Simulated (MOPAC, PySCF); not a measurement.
Isomers of H8N2Si2. Gas-phase values, no solvent. One relaxed conformer stands for each flexible species; it need not be the lowest. Strings in code marks are SMILES.

Quantity: vertical ionisation energy (energy after one electron is removed minus that of the parent at the parent's geometry), in eV.

Level 1: PBE0-D4/def2-TZVP (PySCF)
Level 2: PBE/6-31G* // PBE0-D4/def2-TZVP (PySCF)
Level 3: minus the HOMO energy of PM6 // PBE0-D4/def2-TZVP (MOPAC)
Level 4: minus the HOMO energy of PM7 // PBE0-D4/def2-TZVP (MOPAC)

| species | level 2 | level 3 | level 4 |
|---|---|---|---|
| `N[SiH2]N[SiH3]` | 8.58 | 9.90 | 9.49 |

Task: What does level 1 give for each?

Result: 
- `N[SiH2]N[SiH3]`: 9.26
